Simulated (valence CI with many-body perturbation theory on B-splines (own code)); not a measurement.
## Forbidden lines of Cm⁴⁶⁺

Method: valence CI with perturbative core correlation (CI+MBPT): four valence electrons over a frozen Dirac-Fock core [Kr] 4d10, a basis of 8 s, 8 p, 9 d, 9 f, 6 g, 3 h, 2 i functions for each j, with the one-electron correlation potential Σ1, the two-electron term Σ2, the three-electron term Σ3, Breit, model QED; selected CI, second order for the rest, scaled by the run's own slope (own B-spline code, finite nucleus).

No measured spectrum was set against this ion. As an estimate, large intervals hold to a few tenths of a per cent, small ones and those within an open d or f shell to about a per cent. Core correlation moves these levels by up to 10000 cm⁻¹, and in measured spectra 5 to 20 % of such shifts remained as error; rates that hang on mixing are uncertain with them. Only levels of the ground parity were solved; by the run's estimate the other parity begins above the list, which can be wrong where configurations are misplaced.

Lines 51 to 100 of 120 in falling wavelength, among levels below 475470 cm⁻¹, chosen from the decays that carry over 1 % of a level's rate. Wavelengths and rates use the calculated energies. S is in atomic units (e²a₀⁴ for E2 and M2, e²a₀⁶ for E3), for M1 in squared Bohr magnetons. Weak lines are less certain than strong ones. Lines between different terms over intervals too small for the method are left out, as are lines whose strength nearly cancels.

Levels are named by their leading jj configuration (3d3/2^4 stands for four electrons in 3d with j = 3/2), which in mixed levels can hold well under half, so a name can repeat and another be missing. Letters in brackets count levels of one name in rising energy.

```
λ vac (nm)                      Upper                    Lower  Type   A (s⁻¹)  S (a.u.)
     80.93  (4f5/2^2 4f7/2^2) J=3 [a]  (4f5/2^3 4f7/2) J=2 [b]    M1  5.89e+03  8.11e-01
     80.39    (4f5/2^3 4f7/2) J=2 [a]            (4f5/2^4) J=2    M1  2.64e+04  2.54e+00
     79.30  (4f5/2^2 4f7/2^2) J=7 [a]  (4f5/2^3 4f7/2) J=6 [a]    M1  3.99e+04  1.11e+01
     78.83  (4f5/2^2 4f7/2^2) J=4 [b]  (4f5/2^3 4f7/2) J=5 [b]    M1  5.89e+03  9.63e-01
     78.20  (4f5/2^2 4f7/2^2) J=8 [a]      (4f5/2^3 4f7/2) J=7    M1  1.73e+04  5.23e+00
     76.80    (4f5/2^3 4f7/2) J=3 [b]            (4f5/2^4) J=2    M1  5.95e+04  6.99e+00
     76.52  (4f5/2^2 4f7/2^2) J=2 [a]  (4f5/2^3 4f7/2) J=3 [b]    M1  1.77e+04  1.47e+00
     75.74  (4f5/2^2 4f7/2^2) J=4 [a]  (4f5/2^3 4f7/2) J=3 [a]    M1  2.69e+04  3.90e+00
     75.64    (4f5/2^3 4f7/2) J=5 [c]  (4f5/2^3 4f7/2) J=6 [a]    M1  1.08e+03  1.90e-01
     75.62  (4f5/2^2 4f7/2^2) J=1 [a]  (4f5/2^3 4f7/2) J=2 [b]    M1  3.30e+04  1.59e+00
     75.41  (4f5/2^2 4f7/2^2) J=5 [b]  (4f5/2^3 4f7/2) J=5 [b]    M1  2.21e+04  3.86e+00
     75.13  (4f5/2^2 4f7/2^2) J=3 [a]  (4f5/2^3 4f7/2) J=3 [b]    M1  1.01e+03  1.11e-01
     73.56  (4f5/2^2 4f7/2^2) J=6 [b]  (4f5/2^3 4f7/2) J=5 [b]    M1  1.85e+04  3.55e+00
     73.22    (4f5/2^3 4f7/2) J=2 [c]  (4f5/2^3 4f7/2) J=1 [a]    M1  4.54e+02  3.30e-02
     72.38  (4f5/2^2 4f7/2^2) J=2 [b]  (4f5/2^3 4f7/2) J=2 [b]    M1  4.38e+04  3.08e+00
     71.99  (4f5/2^2 4f7/2^2) J=3 [a]  (4f5/2^3 4f7/2) J=2 [a]    M1  4.86e+04  4.71e+00
     71.59  (4f5/2^2 4f7/2^2) J=2 [a]  (4f5/2^3 4f7/2) J=3 [a]    M1  1.83e+04  1.24e+00
     71.57    (4f5/2^3 4f7/2) J=2 [b]            (4f5/2^4) J=2    M1  1.04e+04  7.09e-01
     70.38  (4f5/2^2 4f7/2^2) J=3 [a]  (4f5/2^3 4f7/2) J=3 [a]    M1  2.98e+04  2.70e+00
     69.91    (4f5/2^3 4f7/2) J=5 [c]  (4f5/2^3 4f7/2) J=4 [a]    M1  4.63e+03  6.45e-01
     68.96  (4f5/2^2 4f7/2^2) J=6 [a]  (4f5/2^3 4f7/2) J=5 [a]    M1  1.06e+05  1.68e+01
     68.35    (4f5/2^3 4f7/2) J=4 [a]            (4f5/2^4) J=4    M1  5.22e+04  5.56e+00
     67.71  (4f5/2^2 4f7/2^2) J=2 [b]  (4f5/2^3 4f7/2) J=3 [b]    M1  9.32e+03  5.36e-01
     67.43    (4f5/2^3 4f7/2) J=3 [c]  (4f5/2^3 4f7/2) J=4 [a]    M1  2.47e+02  1.97e-02
     66.86  (4f5/2^2 4f7/2^2) J=5 [a]  (4f5/2^3 4f7/2) J=6 [a]    M1  3.21e+03  3.91e-01
     66.26    (4f5/2^3 4f7/2) J=4 [c]  (4f5/2^3 4f7/2) J=5 [a]    M1  2.97e+02  2.89e-02
     65.39  (4f5/2^2 4f7/2^2) J=2 [a]  (4f5/2^3 4f7/2) J=1 [a]    M1  6.31e+04  3.27e+00
     65.15  (4f5/2^2 4f7/2^2) J=2 [b]  (4f5/2^3 4f7/2) J=2 [a]    M1  2.18e+04  1.12e+00
     64.99      (4f5/2^2 4f7/2^2) J=9      (4f5/2^3 4f7/2) J=8    M1  4.37e+04  8.45e+00
     64.93  (4f5/2^2 4f7/2^2) J=2 [c]  (4f5/2^3 4f7/2) J=2 [b]    M1  7.52e+03  3.81e-01
     64.59  (4f5/2^2 4f7/2^2) J=4 [b]  (4f5/2^3 4f7/2) J=3 [b]    M1  1.38e+04  1.24e+00
     64.57  (4f5/2^2 4f7/2^2) J=4 [a]  (4f5/2^3 4f7/2) J=4 [a]    M1  7.27e+04  6.53e+00
     62.34  (4f5/2^2 4f7/2^2) J=5 [a]  (4f5/2^3 4f7/2) J=4 [a]    M1  5.50e+04  5.43e+00
     62.03    (4f5/2^3 4f7/2) J=6 [b]  (4f5/2^3 4f7/2) J=5 [a]    M1  4.15e+03  4.78e-01
     61.42  (4f5/2^2 4f7/2^2) J=8 [b]      (4f5/2^3 4f7/2) J=7    M1  2.21e+04  3.22e+00
     61.15  (4f5/2^2 4f7/2^2) J=2 [c]  (4f5/2^3 4f7/2) J=3 [b]    M1  2.12e+04  8.99e-01
     61.05  (4f5/2^2 4f7/2^2) J=4 [b]  (4f5/2^3 4f7/2) J=3 [a]    M1  2.01e+04  1.53e+00
     60.97  (4f5/2^2 4f7/2^2) J=1 [a]  (4f5/2^3 4f7/2) J=1 [a]    M1  3.49e+04  8.81e-01
     60.64  (4f5/2^2 4f7/2^2) J=3 [a]  (4f5/2^3 4f7/2) J=4 [a]    M1  3.83e+03  2.21e-01
     60.21  (4f5/2^2 4f7/2^2) J=3 [b]  (4f5/2^3 4f7/2) J=2 [b]    M1  6.73e+03  3.81e-01
     59.13    (4f5/2^3 4f7/2) J=3 [a]            (4f5/2^4) J=4    M1  1.76e+04  9.44e-01
     59.05  (4f5/2^2 4f7/2^2) J=2 [c]  (4f5/2^3 4f7/2) J=2 [a]    M1  3.10e+04  1.18e+00
     58.00    (4f5/2^3 4f7/2) J=5 [c]  (4f5/2^3 4f7/2) J=5 [a]    M1  2.81e+03  2.24e-01
     57.97  (4f5/2^2 4f7/2^2) J=2 [c]  (4f5/2^3 4f7/2) J=3 [a]    M1  2.67e+04  9.64e-01
     57.03  (4f5/2^2 4f7/2^2) J=6 [b]      (4f5/2^3 4f7/2) J=7    M1  4.70e+02  4.20e-02
     56.94  (4f5/2^2 4f7/2^2) J=3 [b]  (4f5/2^3 4f7/2) J=3 [b]    M1  5.87e+03  2.81e-01
     56.14    (4f5/2^3 4f7/2) J=3 [b]            (4f5/2^4) J=4    M1  4.50e+03  2.07e-01
     55.72  (4f5/2^2 4f7/2^2) J=7 [b]      (4f5/2^3 4f7/2) J=8    M1  1.48e+04  1.42e+00
     55.17  (4f5/2^2 4f7/2^2) J=0 [a]  (4f5/2^3 4f7/2) J=1 [a]    M1  2.11e+04  1.32e-01
     55.12  (4f5/2^2 4f7/2^2) J=3 [b]  (4f5/2^3 4f7/2) J=2 [a]    M1  7.95e+03  3.45e-01
```

Time and hardware: the calculation behind this took 3.6 min of wall time on one thread of Intel Xeon at 2.3 GHz. The host was shared, so the time is rough.
